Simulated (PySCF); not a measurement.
**How the electrostatic solvation energy scales with the dielectric constant**

System: CH4BClS (SMILES CSBCl), singlet, geometry from GFN2-xTB. Level: M062X/6-31G (PySCF). Sums are taken with unrounded values, so a last digit can differ.

IEF-PCM at a fixed geometry gives E(solvent) - E(gas) = -3.08 kcal/mol in acetonitrile (ε = 35.688). Other solvents: dichloromethane (ε = 8.93), n-hexane (ε = 1.8819).

Question: Estimate the other solvents by scaling with f(ε) = (ε - 1)/(2ε + 1) (Onsager, for a dipole).

Answer: f = 0.4793 for acetonitrile; each estimate is -3.08 × f(ε)/0.4793.
| solvent | f(ε) | estimate (kcal/mol) | IEF-PCM run (kcal/mol) |
|---|---|---|---|
| dichloromethane | 0.4205 | -2.70 | -2.67 |
| n-hexane | 0.1851 | -1.19 | -1.13 |
The scaling leaves out higher multipoles, the cavity's shape and the solute's polarisation. Cavity and dispersion terms are in neither column.
